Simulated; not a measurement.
All-electron atom: Hf XI in [Kr] 4d10 4f10 5s2 5p4 (not the ground configuration). Method: scalar-relativistic Kohn-Sham, r2SCAN, spin-polarised, spherical densities, finite nucleus; open shells are filled with parallel spins first (spin-orbit coupling, left out, can overturn this in heavy ions); meta-GGA in the generalised Kohn-Sham scheme; Fermi nuclear charge, rms radius 5.347 fm; computed with a radial shooting solver on a logarithmic mesh with Libxc functionals.

X-ray form factor f0, the Fourier transform of the density (f0(0) = 62):

sin(theta)/lambda (1/angstrom),f0 (electrons)
0.05,61.670
0.1,60.705
0.15,59.173
0.2,57.175
0.25,54.832
0.3,52.270
0.4,46.930
0.5,41.829
0.6,37.281
0.8,29.960
1,24.571
1.25,19.934
1.5,17.001
2,13.443

The calculation behind this took 0.2 s of wall time on one thread (processor not recorded).
